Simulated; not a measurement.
**Nudged elastic band run: BrH5SSi2**

Input file:

```yaml
crystal:
  periodic: [false, false, false]
  atoms:
    - { symbol: Si, position_ang: [-0.265271, -0.565673, -0.495338] }
    - { symbol: Br, position_ang: [1.310238, -1.36919, -1.879916] }
    - { symbol: S, position_ang: [-0.68054, -1.89388, 1.12966] }
    - { symbol: H, position_ang: [-1.27089, -2.853834, 0.37991] }
    - { symbol: H, position_ang: [-1.477947, -0.42108, -1.338109] }
    - { symbol: Si, position_ang: [0.478346, 1.45745, 0.412366] }
    - { symbol: H, position_ang: [0.775517, 2.396169, -0.70087] }
    - { symbol: H, position_ang: [1.709593, 1.214628, 1.207827] }
    - { symbol: H, position_ang: [-0.579045, 2.035409, 1.28447] }
basis:
  gaussian: { orbitals: def2-mTZVP }
hamiltonian:
  xc: pbe0
neb:
  order_check: false
  images: 5
  f_tol: 0.05
  max_iterations: 60
  final_atoms:
    - { symbol: Si, position_ang: [-1.12754961, -0.29666416, 0.07416746] }
    - { symbol: Br, position_ang: [1.08514603, -1.83120698, -1.6444803] }
    - { symbol: S, position_ang: [-1.62402359, -1.65736642, 1.399792] }
    - { symbol: H, position_ang: [0.852248, -2.82992143, -0.64040953] }
    - { symbol: H, position_ang: [-1.85706611, -0.14489598, -1.2166221] }
    - { symbol: Si, position_ang: [0.42861148, 1.41591033, 0.44648385] }
    - { symbol: H, position_ang: [0.9485048, 1.91676009, -0.85509269] }
    - { symbol: H, position_ang: [1.54315808, 0.89371408, 1.2775321] }
    - { symbol: H, position_ang: [-0.24902807, 2.53366947, 1.15862922] }
  initial_path:
    images:
      - { positions_ang: [[-0.265271, -0.565673, -0.495338], [1.310238, -1.36919, -1.879916], [-0.68054, -1.89388, 1.12966], [-1.27089, -2.853834, 0.37991], [-1.477947, -0.42108, -1.338109], [0.478346, 1.45745, 0.412366], [0.775517, 2.396169, -0.70087], [1.709593, 1.214628, 1.207827], [-0.579045, 2.035409, 1.28447]] }
      - { positions_ang: [[-0.42888801, -0.49703906, -0.41290834], [1.23545577, -1.54968278, -1.74351294], [-0.87604926, -1.91382003, 1.08736736], [-0.85913803, -2.81084863, 0.24064532], [-1.51536848, -0.36790398, -1.37339153], [0.47262788, 1.47163675, 0.42173241], [0.76309055, 2.38452219, -0.70408602], [1.71399501, 1.17885702, 1.16048293], [-0.50572443, 2.10427752, 1.32367082]] }
      - { positions_ang: [[-0.59250503, -0.42840511, -0.33047868], [1.16067353, -1.73017555, -1.60710988], [-1.07155852, -1.93376006, 1.04507471], [-0.44738606, -2.76786326, 0.10138064], [-1.55278996, -0.31472797, -1.40867406], [0.46690977, 1.48582349, 0.43109882], [0.75066411, 2.37287538, -0.70730205], [1.71839703, 1.14308604, 1.11313885], [-0.43240387, 2.17314604, 1.36287164]] }
      - { positions_ang: [[-0.75612204, -0.35977117, -0.24804902], [1.0858913, -1.91066833, -1.47070682], [-1.26706778, -1.95370009, 1.00278207], [-0.03563409, -2.72487789, -0.03788404], [-1.59021144, -0.26155195, -1.44395659], [0.46119165, 1.50001024, 0.44046522], [0.73823766, 2.36122857, -0.71051807], [1.72279904, 1.10731507, 1.06579478], [-0.3590833, 2.24201456, 1.40207247]] }
      - { positions_ang: [[-0.87993123, -0.3387355, -0.14064353], [1.08564287, -1.88418121, -1.52863131], [-1.38605305, -1.8549222, 1.13511871], [0.26032661, -2.7598924, -0.23872587], [-1.679163, -0.22266663, -1.36817843], [0.45033159, 1.47197693, 0.44247143], [0.80832671, 2.21307241, -0.75870961], [1.66291872, 1.03611474, 1.13637389], [-0.32239822, 2.33923286, 1.32092472]] }
      - { positions_ang: [[-1.00374042, -0.31769983, -0.03323803], [1.08539445, -1.8576941, -1.58655581], [-1.50503832, -1.75614431, 1.26745536], [0.5562873, -2.79490692, -0.4395677], [-1.76811456, -0.1837813, -1.29240026], [0.43947154, 1.44394363, 0.44447764], [0.87841575, 2.06491625, -0.80690115], [1.6030384, 0.96491441, 1.20695299], [-0.28571315, 2.43645117, 1.23977697]] }
      - { positions_ang: [[-1.12754961, -0.29666416, 0.07416746], [1.08514603, -1.83120698, -1.6444803], [-1.62402359, -1.65736642, 1.399792], [0.852248, -2.82992143, -0.64040953], [-1.85706611, -0.14489598, -1.2166221], [0.42861148, 1.41591033, 0.44648385], [0.9485048, 1.91676009, -0.85509269], [1.54315808, 0.89371408, 1.2775321], [-0.24902807, 2.53366947, 1.15862922]] }
```

Launched with:

```bash
$ dft run input.yaml --threads 4 --pin off --max-ram 5120MiB --backend cpu --events-out ev --progress --plain --runs-dir out
```

Output, in part (warnings, iteration lines, the closing report on the highest movable image, with atoms numbered from 0):

```
NEB end point (image 0): max|allowed force component| = 7.172e-3 eV/Å (the criterion of neb.relax_end_points is 1.000e-2)
NEB end point (image 6): max|allowed force component| = 1.844e-2 eV/Å (the criterion of neb.relax_end_points is 1.000e-2)
NEB iter   1: max|band force component| = 3.218e0 eV/Å  barrier→ = 2.6443 eV  barrier← = 0.6651 eV  Δτ_max = 0.2000 Å  (173 SCF iters)
NEB iter   2: max|band force component| = 1.296e0 eV/Å  barrier→ = 2.1559 eV  barrier← = 0.1767 eV  Δτ_max = 0.2000 Å  (134 SCF iters)
NEB iter   3: max|band force component| = 6.351e-1 eV/Å  barrier→ = 2.1148 eV  barrier← = 0.1356 eV  Δτ_max = 0.0945 Å  (133 SCF iters)
NEB iter   4: max|band force component| = 3.057e-1 eV/Å  barrier→ = 2.0915 eV  barrier← = 0.1123 eV  CI = image 4  Δτ_max = 0.0641 Å  (125 SCF iters)
NEB iter   5: max|band force component| = 1.865e-1 eV/Å  barrier→ = 2.1070 eV  barrier← = 0.1278 eV  CI = image 4  Δτ_max = 0.0566 Å  (132 SCF iters)
NEB iter   6: max|band force component| = 6.679e-2 eV/Å  barrier→ = 2.1050 eV  barrier← = 0.1258 eV  CI = image 4  Δτ_max = 0.0379 Å  (121 SCF iters)
NEB iter   7: max|band force component| = 3.302e-2 eV/Å  barrier→ = 2.1046 eV  barrier← = 0.1254 eV  CI = image 4  Δτ_max = 0.0000 Å  (247 SCF iters)
Total energy: -96699.76659260 eV, -3553.6508768221 hartree
Atom 0 at    -0.881912    -0.409870    -0.125939 Å, force    -0.005344     0.013698     0.007759 eV/Å
Atom 1 at     1.041316    -1.924674    -1.446885 Å, force     0.015551     0.007899    -0.025572 eV/Å
Atom 2 at    -1.273082    -1.919698     1.121858 Å, force     0.004435    -0.000886    -0.000097 eV/Å
Atom 3 at     0.221242    -2.458216    -0.286181 Å, force    -0.013643    -0.010170     0.020125 eV/Å
Atom 4 at    -1.688388    -0.196702    -1.359155 Å, force    -0.003176    -0.005063    -0.004287 eV/Å
Atom 5 at     0.446548     1.438489     0.433303 Å, force     0.007546    -0.013942    -0.005113 eV/Å
Atom 6 at     0.855991     2.156224    -0.803535 Å, force     0.002179     0.000753    -0.002324 eV/Å
Atom 7 at     1.640352     0.966466     1.177737 Å, force    -0.000811     0.000830     0.006305 eV/Å
Atom 8 at    -0.362067     2.347979     1.288798 Å, force    -0.006737     0.006881     0.003203 eV/Å
Dipole moment:     0.241239     0.478253    -0.343861 e Å
```

It converged. Neighbouring images differ by up to 1.3 eV, so the band resolves the path poorly. A vibrational analysis at the climbing image gives one clearly imaginary mode, 302i cm⁻¹: a first-order saddle point. The orbitals stay closed-shell, which can raise the energy where a bond breaks towards radicals; this wasn't checked here.

Final band (atoms are numbered from 1 in the order of the input):

```
image  path coordinate (Å)  energy (kcal/mol)  Si1–Br2 (Å)  S3–H4 (Å)  Br2–H4 (Å)
    0                 0.00                0.0         2.25       1.35        3.74
    1                 0.67                1.0         2.25       1.35        3.29
    2                 1.35                2.7         2.25       1.35        2.91
    3                 2.02               17.9         2.39       1.45        2.11
    4                 2.70               48.5         2.78       2.12        1.52
    5                 3.30               46.3         3.11       2.82        1.44
    6                 3.90               45.6         3.19       3.42        1.44
```

The run took 45 s on 4 threads of Intel(R) Xeon(R) 6975P-C (Granite Rapids), on a shared host, peak memory 0.34 GiB.
